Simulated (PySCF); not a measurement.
HLiO, triplet, at a GFN2-xTB geometry (such geometries of metal compounds can be far from the true shape) (a higher spin typed on purpose: for a closed-shell molecule this is an excited state); M062X/def2-SVP (PySCF).

Starting point, a job that works:

PySCF was given this input:
```python
from pyscf import gto, scf, dft

mol = gto.M(
    atom='''
Li   -1.03425496   -0.89063491   -0.88776834
O     0.27603776    0.23786229    0.23944203
H     0.89446277    0.76900642    0.74776881
''',
    basis='def2-svp',
    spin=2,
    verbose=4,
)

mf = dft.UKS(mol)
mf.xc = 'm062x'
mf.kernel()
mf.analyze()
```

It converges to -83.11676 Eh.

Edit:
```diff
     basis='def2-svp',
-    spin=2,
+    spin=3,
 )
```

Question: What happens when this is run?

Answer: spin was given the multiplicity 2S+1, but PySCF reads 2S. The program stops before any SCF cycle: `RuntimeError: Electron number 12 and spin 3 are not consistent`.

Edit:
```diff
-mf = dft.UKS(mol)
+mf = dft.RKS(mol)
 mf.xc = 'm062x'
```

Question: What happens when this is run?

Answer: A restricted method was typed for an open shell. The run ends without an error, but with the result of another method (restricted open-shell): -83.11532 Eh against -83.11676 Eh for the correct input (0.90 kcal/mol).

Edit:
```diff
 mf.xc = 'm062x'
+mf.max_cycle = 3
 mf.kernel()
```

Question: What does the program do after this edit?

Answer: max_cycle is too small for the SCF. The run doesn't converge: `SCF not converged.`.

Edit:
```diff
     spin=2,
+    charge=1,
 )
```

Question: Predict the outcome of the edited job.

Answer: The charge was typed as 1. The program stops before any SCF cycle: `RuntimeError: Electron number 11 and spin 2 are not consistent`.
